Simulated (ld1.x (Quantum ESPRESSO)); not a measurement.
**vanadium ultrasoft: all-electron and pseudo phase curves**

vanadium (V), ultrasoft, made with ld1.x (Quantum ESPRESSO) 7.5 (PBE, scalar-relativistic). Core [Ne], reference 3s2 3p6 3d3 4s1.75 4p0.25. Waves: 3s (bound): rcut 1.40, rcutus 1.60 bohr; 4s (bound): rcut 1.40, rcutus 1.60 bohr; 3p (bound): rcut 1.40, rcutus 1.60 bohr; 4p (bound): rcut 1.40, rcutus 1.60 bohr; 3d (bound): rcut 1.25, rcutus 1.35 bohr; 3d channel at 1.65 Ry: rcut 1.25, rcutus 1.35 bohr. Local part: all-electron potential smoothed inside 1.10 bohr (lloc = -1). Core correction: none. Augmentation charge: PSQ, inside the norm-conserving radii.

The phase is arctan(r·u′/u) with u = r·R(r), unwrapped; energies in Ry, scanned from -7 to 5 Ry. A pole is an energy at which the radial function vanishes at the test radius. The pseudo phase is shifted by a multiple of π to meet the all-electron one at the reference energy, and phase errors are pseudo minus all-electron; the curves can meet again beyond the range given. Levels narrower than the energy grid can be missing from the lists of poles.

```tsv
channel	radius (bohr)	reference energy (Ry)	poles, all-electron	poles, pseudo	unbroken range about the reference energy with phases within 0.05 rad	phase error 1 Ry above the reference energy (rad)
s	1.75	-0.36	-4.70	-4.70	the whole range	+0.000
p	1.75	-0.12	-2.58	-2.58	below 3.0	-0.001
d	1.75	-0.41	0.72	0.72	the whole range	+0.000
```

The ghost test of this file was not conclusive. Its overlap operator is not positive definite in a basis up to 400 Ry (lowest eigenvalue p -0.39), so the file is unfit for use: the generalised eigenproblem breaks down once the basis is large enough, and its test numbers describe a broken file.

Phases in the p channel:

```csv
E (Ry),all-electron,pseudo
-7.00,1.303,1.298
-6.74,1.294,1.288
-6.48,1.282,1.277
-6.22,1.269,1.264
-5.96,1.253,1.249
-5.70,1.234,1.230
-5.44,1.211,1.206
-5.18,1.180,1.175
-4.92,1.138,1.134
-4.66,1.078,1.073
-4.40,0.981,0.976
-4.14,0.801,0.796
-3.88,0.401,0.394
-3.62,-0.417,-0.420
-3.36,-1.069,-1.069
-3.10,-1.351,-1.351
-2.84,-1.488,-1.489
-2.58,-1.569,-1.570
-2.32,-1.624,-1.625
-2.06,-1.664,-1.665
-1.80,-1.697,-1.697
-1.54,-1.724,-1.724
-1.28,-1.748,-1.748
-1.02,-1.770,-1.771
-0.76,-1.792,-1.792
-0.50,-1.813,-1.813
-0.24,-1.835,-1.835
0.02,-1.858,-1.858
0.28,-1.882,-1.882
0.54,-1.908,-1.909
0.80,-1.937,-1.938
1.06,-1.970,-1.971
1.32,-2.008,-2.010
1.58,-2.052,-2.056
1.84,-2.104,-2.111
2.10,-2.168,-2.179
2.36,-2.248,-2.265
2.62,-2.348,-2.375
2.88,-2.476,-2.519
3.14,-2.640,-2.706
3.40,-2.846,-2.942
3.66,-3.089,-3.213
3.92,-3.347,-3.487
4.18,-3.590,-3.727
4.44,-3.795,-3.919
4.70,-3.958,-4.067
4.96,-4.085,-4.179
```

Timing: the run behind this took 1.2 s of wall time on one thread (processor not recorded).
